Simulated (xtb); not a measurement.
ClGe, charge +1, singlet, from a rough starting geometry (a state made from the parent by changing its charge); GFN2-xTB (xtb).

The xtb input:
```
$ xtb mol.xyz --gfn 2 --chrg 1 --opt vtight --json

# file mol.xyz
2

Cl     0.06036981    -0.01232053    -0.94377883
Ge    -0.05072987     0.03854438     1.03006794
```

It wrote (shortened):

```
   ID    Z sym.   atoms
    1   17 Cl     1
    2   32 Ge     2

           -------------------------------------------------
          |                Calculation Setup                |
           -------------------------------------------------

           -------------------------------------------------
          |                 G F N 2 - x T B                 |
           -------------------------------------------------

          ...................................................
          :                      SETUP                      :
          :.................................................:
          :  # basis functions                  20          :
          :  # atomic orbitals                  18          :
          :  # shells                            6          :
          :  # electrons                        10          :
          :  max. iterations                   250          :
          :  Hamiltonian                  GFN2-xTB          :
          :  restarted?                      false          :
          :  GBSA solvation                  false          :
          :  PC potential                    false          :
          :  electronic temp.          300.0000000     K    :
          :  accuracy                    1.0000000          :
          :  -> integral cutoff          0.2500000E+02      :
          :  -> integral neglect         0.1000000E-07      :
          :  -> SCF convergence          0.1000000E-05 Eh   :
          :  -> wf. convergence          0.1000000E-03 e    :
          :  Broyden damping             0.4000000          :
          :  net charge                          1          :
          :  unpaired electrons                  0          :
          ...................................................

 iter      E             dE          RMSdq      gap      omega  full diag
   1     -2.2420427 -0.224204E+01  0.488E+01    2.47       0.0  T
   2     -5.1067603 -0.286472E+01  0.399E+01    2.69       1.0  T
   3     -5.7871686 -0.680408E+00  0.185E+01    7.04       1.0  T
   4     -5.7627903  0.243783E-01  0.192E+01    7.06       1.0  T
   5     -5.8110362 -0.482459E-01  0.178E+01    7.02       1.0  T
   6     -5.8112924 -0.256229E-03  0.111E+01    2.87       1.0  T
   7     -6.0433921 -0.232100E+00  0.383E+00    3.65       1.0  T
   8     -6.0340320  0.936015E-02  0.430E+00    3.58       1.0  T
   9     -6.0806612 -0.466292E-01  0.223E+00    4.11       1.0  T
  10     -6.0807937 -0.132478E-03  0.191E+00    4.11       1.0  T
  11     -6.0843009 -0.350721E-02  0.102E+00    4.28       1.0  T
  12     -6.0844417 -0.140834E-03  0.525E-01    4.31       1.0  T
  13     -6.0844670 -0.252837E-04  0.380E-02    4.32       1.9  T
  14     -6.0844676 -0.611609E-06  0.159E-02    4.32       4.4  T
  15     -6.0844678 -0.163543E-06  0.685E-03    4.32      10.3  T
  16     -6.0844678 -0.278517E-07  0.320E-03    4.32      22.1  T
  17     -6.0844678 -0.161854E-07  0.157E-05    4.33    4507.6  T
  18     -6.0844678  0.152056E-11  0.342E-05    4.33    2068.3  T

   *** convergence criteria satisfied after 18 iterations ***

         :::::::::::::::::::::::::::::::::::::::::::::::::::::
         ::                     SUMMARY                     ::
         :::::::::::::::::::::::::::::::::::::::::::::::::::::
         :: total energy              -6.075864263761 Eh    ::
         :: gradient norm              0.023048424272 Eh/a0 ::
         :: HOMO-LUMO gap              4.325038162761 eV    ::
         ::.................................................::
         :: SCC energy                -6.084467804474 Eh    ::
         :: -> isotropic ES            0.102633512789 Eh    ::
         :: -> anisotropic ES         -0.007830801635 Eh    ::
         :: -> anisotropic XC         -0.000877770126 Eh    ::
         :: -> dispersion             -0.000787105435 Eh    ::
         :: repulsion energy           0.008603540713 Eh    ::
[...]
 * total energy  :    -6.0758643 Eh     change       -0.1506351E-11 Eh
 * total energy  :    -6.0764435 Eh     change       -0.5792314E-03 Eh
 * total energy  :    -6.0764464 Eh     change       -0.2861968E-05 Eh
 * total energy  :    -6.0764468 Eh     change       -0.4372646E-06 Eh
 * total energy  :    -6.0764468 Eh     change       -0.7963408E-10 Eh
   *** GEOMETRY OPTIMIZATION CONVERGED AFTER 5 ITERATIONS ***
         :: total energy              -6.076446794470 Eh    ::
[...]
         :: -> anisotropic ES         -0.008009830476 Eh    ::
         :: -> anisotropic XC         -0.001002945664 Eh    ::
         :: -> dispersion             -0.000787683396 Eh    ::
         :: repulsion energy           0.006258037086 Eh    ::
         :: add. restraining           0.000000000000 Eh    ::
         :: total charge               0.999999999994 e     ::
         :::::::::::::::::::::::::::::::::::::::::::::::::::::

           -------------------------------------------------
          |                Property Printout                |
           -------------------------------------------------

    * Orbital Energies and Occupations

         #    Occupation            Energy/Eh            Energy/eV
      -------------------------------------------------------------
         1        2.0000           -1.2945816             -35.2274
         2        2.0000           -0.9911414             -26.9703
         3        2.0000           -0.7268122             -19.7776
         4        2.0000           -0.7268122             -19.7776
         5        2.0000           -0.7237281             -19.6936 (HOMO)
         6                         -0.5688141             -15.4782 (LUMO)
         7                         -0.5688141             -15.4782
         8                         -0.4393944             -11.9565
         9                         -0.3836614             -10.4400
        10                         -0.3836614             -10.4400
        11                         -0.2909308              -7.9166
        12                         -0.2909308              -7.9166
        13                         -0.2490347              -6.7766
        14                         -0.2490347              -6.7766
        15                         -0.2363911              -6.4325
        16                         -0.2316046              -6.3023
       ...                                ...                  ...
        18                          0.5310638              14.4510
      -------------------------------------------------------------
                  HL-Gap            0.1549140 Eh            4.2154 eV
             Fermi-level           -0.6462711 Eh          -17.5859 eV

     #   Z          covCN         q      C6AA      α(0)
     1  17 Cl       0.820     0.355    89.114    14.441
     2  32 Ge       0.820     0.645   268.482    35.054

 Mol. C6AA /au·bohr⁶  :        653.032189
 Mol. C8AA /au·bohr⁸  :      46760.353037
 Mol. α(0) /au        :         49.494969

Wiberg/Mayer (AO) data.
largest (>0.10) Wiberg bond orders for each atom

 ---------------------------------------------------------------------------
     #   Z sym  total        # sym  WBO       # sym  WBO       # sym  WBO
 ---------------------------------------------------------------------------
     1  17 Cl   2.149 --     2 Ge   2.149
     2  32 Ge   2.149 --     1 Cl   2.149
 ---------------------------------------------------------------------------

Topologies differ in total number of bonds
Writing topology from bond orders to xtbtopo.mol

molecular dipole:
                 x           y           z       tot (Debye)
 q only:       -0.022       0.039       0.635
   full:       -0.063       0.058       1.355       3.452
molecular quadrupole (traceless):
                xx          xy          yy          xz          yz          zz
 q only:       -1.848      -0.008      -1.859      -0.301       0.165       3.707
  q+dip:       -3.775      -0.018      -3.797      -0.613       0.339       7.572
   full:       -1.331      -0.007      -1.335      -0.198       0.149       2.666

optimized geometry written to: xtbopt.xyz

           -------------------------------------------------
          | TOTAL ENERGY               -6.076446794470 Eh   |
          | GRADIENT NORM               0.000000240319 Eh/α |
          | HOMO-LUMO GAP               4.215424849305 eV   |
           -------------------------------------------------
```
